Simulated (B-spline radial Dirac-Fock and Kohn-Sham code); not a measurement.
The M4-N67N67 Auger spectrum of Pu⁶⁺

System: Pu⁶⁺ in the configuration 1s2 2s2 2p6 3s2 3p6 3d10 4s2 4p6 4d10 4f14 5s2 5p6 5d10 5f3 6s2 6p5.

The run's input, task.json:

```json
{"items": [{
  "Z": 94,
  "q": 6,
  "cfg": [[1, 0, 2], [2, 0, 2], [2, 1, 6], [3, 0, 2], [3, 1, 6], [3, 2, 10], [4, 0, 2], [4, 1, 6], [4, 2, 10], [4, 3, 14], [5, 0, 2], [5, 1, 6], [5, 2, 10], [5, 3, 3], [6, 0, 2], [6, 1, 5]],
  "A": 244,
  "rrms": 5.8948,
  "do": ["binding", "quiet", "double"]
}]}
```

Command: `python xray_run.py task.json out`

The computed values come from a B-spline atomic structure program: ΔSCF Dirac-Fock with Breit, self-energy and vacuum polarisation, finite nucleus, configuration average. The two-hole levels come from diagonalising the Coulomb interaction among the jj configurations; intensities are independent-particle Coulomb rates. Kinetic energies are from the vacuum level. Correlation and solid-state effects are left out. Open outer shells are spectators and are not coupled to the holes.

```csv
kinetic energy (eV),J,leading jj holes (weight),leading LS term (weight)
2951.1,0,N6N6 (0.93),¹S0 (0.69)
2963.7,2,N6N6 (0.93),¹D2 (0.48)
2968.9,4,N6N6 (0.99),³H4 (0.66)
2971.5,1,N6N7 (1.00),³P1 (1.00)
2973.1,6,N6N7 (0.97),¹I6 (0.95)
2974.9,2,N6N7 (0.89),³P2 (0.57)
2978.0,0,N7N7 (0.93),³P0 (0.69)
2980.0,3,N6N7 (1.00),³F3 (1.00)
2980.4,4,N6N7 (0.99),³F4 (0.36)
2982.3,5,N6N7 (1.00),³H5 (1.00)
2986.9,2,N7N7 (0.95),¹D2 (0.52)
2992.3,4,N7N7 (1.00),³F4 (0.60)
2993.9,6,N7N7 (0.97),³H6 (0.95)
```

The intensity is shared as follows: 2973.1 eV 50.9 %, 2968.9 eV 20.5 %, 2982.3 eV 11.1 %, 2980.4 eV 7.4 %, 2963.7 eV 4.4 %, 2980.0 eV 2.6 %, 2974.9 eV 1.0 %, 2951.1 eV 0.8 %, 2971.5 eV 0.5 %, 2986.9 eV 0.3 %, 2993.9 eV 0.3 %, 2992.3 eV 0.2 %, 2978.0 eV 0.0 %.

The strongest line, by its leading LS label ¹I6, lies at 2973.1 eV. The mean weight of the leading component is 0.97 in jj and 0.73 in LS coupling, so jj labels describe these levels better.
